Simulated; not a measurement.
Fr63+, 24 electrons, occupied as [Ar] 3d6.

Calculated with a radial shooting solver on a logarithmic mesh with Libxc functionals: non-relativistic Kohn-Sham, TPSS, spin-polarised, spherical densities, point nucleus; open shells are filled with parallel spins first (spin-orbit coupling, left out, can overturn this in heavy ions); meta-GGA in the generalised Kohn-Sham scheme; relativity is left out, which matters for an element this heavy.

Energy parts (eV):
total: -507152.86
kinetic: 507117.72
electron-nucleus: -1075624.05
Hartree: 67781.51
exchange-correlation: -6428.04

Orbitals (lengths in bohr, moments of r in powers of bohr; r(max) is where P^2 peaks):
\begin{tabular}{lrrrrr}
orbital & occ. & eigenvalue (eV) & <r^4> & <1/r> & r(max) \\ \hline
1s up & 1 & -93772.88 & 4.102e-07 & 86.47 & 0.01154 \\
1s down & 1 & -93772.88 & 4.102e-07 & 86.47 & 0.01154 \\
2s up & 1 & -19520.37 & 0.00006317 & 20.55 & 0.06239 \\
2s down & 1 & -19495.79 & 0.00006299 & 20.57 & 0.06235 \\
2p up & 3 & -19015.25 & 0.00003923 & 20.57 & 0.04833 \\
2p down & 3 & -18997.34 & 0.00003908 & 20.58 & 0.04829 \\
3s up & 1 & -7562.674 & 0.001735 & 8.435 & 0.1652 \\
3s down & 1 & -7540.217 & 0.001746 & 8.411 & 0.1654 \\
3p up & 3 & -7343.276 & 0.001480 & 8.388 & 0.1546 \\
3p down & 3 & -7317.684 & 0.001492 & 8.363 & 0.1547 \\
3d up & 5 & -6966.468 & 0.0009028 & 8.294 & 0.1199 \\
3d down & 1 & -6931.885 & 0.0009133 & 8.279 & 0.1201 \\
\end{tabular}

The highest occupied level is 3d down at -6931.9 eV. Spin moment in Bohr magnetons: 4. The spin density at the nucleus is -18.28 e/bohr^3 (1s -0.62, 2s -54.97, 3s 37.31). For comparison, the ionisation energy in NIST's Atomic Spectra Database is 7013 eV (theoretical). In exact Kohn-Sham theory the highest level is minus the ionisation energy, but local and semilocal functionals leave it too shallow, through self-interaction and a potential that decays too fast; potentials with the right tail come closer. Virial ratio -V/T = 2.00007. The electron density at the nucleus is 4.727e+05 e/bohr^3. Summed over all electrons, <r^2> = 0.4378 bohr^2, which gives a Langevin (diamagnetic) susceptibility term of -0.347 x 10^-6 cm^3/mol. The density falls to 0.001 e/bohr^3 at r = 0.54 bohr.

The run behind this took 0.08 s of wall time on one thread (processor not recorded).
